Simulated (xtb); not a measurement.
xtb input (GFN2-xTB):

```bash
xtb mol.xyz --gfn 2 --sp --chrg 0 --uhf 0
```
mol.xyz:
```
3

Al    -0.00000000    -0.00000000    -0.73119133
O      0.00000000     0.00000000     0.95029607
H      0.00000000     0.00000000     1.90311872
```

Output:

```
           -------------------------------------------------
          |                Calculation Setup                |
           -------------------------------------------------

           -------------------------------------------------
          |                 G F N 2 - x T B                 |
           -------------------------------------------------

        Reference                      10.1021/acs.jctc.8b01176
      * Hamiltonian:
        H0-scaling (s, p, d)           1.850000    2.230000    2.230000
        zeta-weighting                 0.500000
      * Dispersion:
        s8                             2.700000
        a1                             0.520000
        a2                             5.000000
        s9                             5.000000
      * Repulsion:
        kExp                           1.500000    1.000000
        rExp                           1.000000
      * Coulomb:
        alpha                          2.000000
        third order                    shell-resolved
        anisotropic                    true
        a3                             3.000000
        a5                             4.000000
        cn-shift                       1.200000
        cn-exp                         4.000000
        max-rad                        5.000000

          ...................................................
          :                      SETUP                      :
          :.................................................:
          :  # basis functions                  15          :
          :  # atomic orbitals                  14          :
          :  # shells                            6          :
          :  # electrons                        10          :
          :  max. iterations                   250          :
          :  Hamiltonian                  GFN2-xTB          :
          :  restarted?                      false          :
          :  GBSA solvation                  false          :
          :  PC potential                    false          :
          :  electronic temp.          300.0000000     K    :
          :  accuracy                    1.0000000          :
          :  -> integral cutoff          0.2500000E+02      :
          :  -> integral neglect         0.1000000E-07      :
          :  -> SCF convergence          0.1000000E-05 Eh   :
          :  -> wf. convergence          0.1000000E-03 e    :
          :  Broyden damping             0.4000000          :
          :  net charge                          0          :
          :  unpaired electrons                  0          :
          ...................................................

 iter      E             dE          RMSdq      gap      omega  full diag
   1     -5.6815249 -0.568152E+01  0.147E+01    3.29       0.0  T
   2     -5.6888548 -0.732984E-02  0.887E+00    3.27       1.0  T
   3     -5.6846672  0.418751E-02  0.335E+00    3.12       1.0  T
   4     -5.6928116 -0.814432E-02  0.874E-01    3.07       1.0  T
   5     -5.6928618 -0.502788E-04  0.243E-01    3.03       1.0  T
   6     -5.6928660 -0.417892E-05  0.478E-02    3.04       1.2  T
   7     -5.6928666 -0.619942E-06  0.367E-02    3.04       1.6  T
   8     -5.6928666  0.139319E-09  0.155E-02    3.04       3.7  T
   9     -5.6928667 -0.314610E-07  0.102E-03    3.04      56.8  T
  10     -5.6928667 -0.339455E-09  0.131E-03    3.04      43.9  T
  11     -5.6928667 -0.106359E-09  0.120E-04    3.04     481.4  T
  12     -5.6928667 -0.111910E-11  0.122E-05    3.04    4741.6  T

   *** convergence criteria satisfied after 12 iterations ***

         #    Occupation            Energy/Eh            Energy/eV
      -------------------------------------------------------------
         1        2.0000           -0.6576343             -17.8951
         2        2.0000           -0.5510924             -14.9960
         3        2.0000           -0.4566096             -12.4250
         4        2.0000           -0.4566096             -12.4250
         5        2.0000           -0.2981725              -8.1137 (HOMO)
         6                         -0.1863354              -5.0704 (LUMO)
         7                         -0.1863354              -5.0704
         8                         -0.1425427              -3.8788
         9                         -0.0957325              -2.6050
        10                         -0.0957325              -2.6050
       ...                                ...                  ...
        14                          0.7787623              21.1912
      -------------------------------------------------------------
                  HL-Gap            0.1118371 Eh            3.0432 eV
             Fermi-level           -0.2422539 Eh           -6.5921 eV

 SCC (total)                   0 d,  0 h,  0 min,  0.002 sec
 SCC setup                      ...        0 min,  0.000 sec (  4.997%)
 Dispersion                     ...        0 min,  0.000 sec (  1.448%)
 classical contributions        ...        0 min,  0.000 sec (  2.226%)
 integral evaluation            ...        0 min,  0.000 sec ( 13.645%)
 iterations                     ...        0 min,  0.001 sec ( 58.513%)
 molecular gradient             ...        0 min,  0.000 sec ( 12.970%)
 printout                       ...        0 min,  0.000 sec (  5.806%)

         :::::::::::::::::::::::::::::::::::::::::::::::::::::
         ::                     SUMMARY                     ::
         :::::::::::::::::::::::::::::::::::::::::::::::::::::
         :: total energy              -5.661699962562 Eh    ::
         :: gradient norm              0.025340298144 Eh/a0 ::
         :: HOMO-LUMO gap              3.043242383156 eV    ::
         ::.................................................::
         :: SCC energy                -5.692866677830 Eh    ::
         :: -> isotropic ES            0.025831488399 Eh    ::
         :: -> anisotropic ES          0.001019349758 Eh    ::
         :: -> anisotropic XC         -0.002481728959 Eh    ::
         :: -> dispersion             -0.000745733609 Eh    ::
         :: repulsion energy           0.031166715268 Eh    ::
         :: add. restraining           0.000000000000 Eh    ::
         :: total charge               0.000000000000 e     ::
         :::::::::::::::::::::::::::::::::::::::::::::::::::::

           -------------------------------------------------
          |                Property Printout                |
           -------------------------------------------------

    * Orbital Energies and Occupations

         #    Occupation            Energy/Eh            Energy/eV
      -------------------------------------------------------------
         1        2.0000           -0.6576343             -17.8951
         2        2.0000           -0.5510924             -14.9960
         3        2.0000           -0.4566096             -12.4250
         4        2.0000           -0.4566096             -12.4250
         5        2.0000           -0.2981725              -8.1137 (HOMO)
         6                         -0.1863354              -5.0704 (LUMO)
         7                         -0.1863354              -5.0704
         8                         -0.1425427              -3.8788
         9                         -0.0957325              -2.6050
        10                         -0.0957325              -2.6050
        11                          0.0201354               0.5479
        12                          0.0201354               0.5479
        13                          0.1406434               3.8271
        14                          0.7787623              21.1912
      -------------------------------------------------------------
                  HL-Gap            0.1118371 Eh            3.0432 eV
Note: The following floating-point exceptions are signalling: IEEE_DENORMAL
normal termination of xtb
             Fermi-level           -0.2422539 Eh           -6.5921 eV

     #   Z          covCN         q      C6AA      α(0)
     1  13 Al       0.735     0.194   380.485    50.858
     2   8 O        1.541    -0.476    22.459     6.393
     3   1 H        0.806     0.282     0.777     1.385

 Mol. C6AA /au·bohr⁶  :        593.199321
 Mol. C8AA /au·bohr⁸  :      44724.662617
 Mol. α(0) /au        :         58.635897

Wiberg/Mayer (AO) data.
largest (>0.10) Wiberg bond orders for each atom

 ---------------------------------------------------------------------------
     #   Z sym  total        # sym  WBO       # sym  WBO       # sym  WBO
 ---------------------------------------------------------------------------
     1  13 Al   1.459 --     2 O    1.410
     2   8 O    2.281 --     1 Al   1.410     3 H    0.871
     3   1 H    0.920 --     2 O    0.871
 ---------------------------------------------------------------------------

Topologies differ in total number of bonds
Writing topology from bond orders to xtbtopo.mol

molecular dipole:
                 x           y           z       tot (Debye)
 q only:        0.000       0.000      -0.107
   full:       -0.000       0.000       0.203       0.515
molecular quadrupole (traceless):
                xx          xy          yy          xz          yz          zz
 q only:       -1.242       0.000      -1.242       0.000       0.000       2.484
  q+dip:       -1.748       0.000      -1.748       0.000      -0.000       3.496
   full:       -0.916      -0.000      -0.916       0.000      -0.000       1.832

           -------------------------------------------------
          | TOTAL ENERGY               -5.661699962562 Eh   |
          | GRADIENT NORM               0.025340298144 Eh/α |
          | HOMO-LUMO GAP               3.043242383156 eV   |
           -------------------------------------------------

------------------------------------------------------------------------
------------------------------------------------------------------------
 total:
 SCF:
```
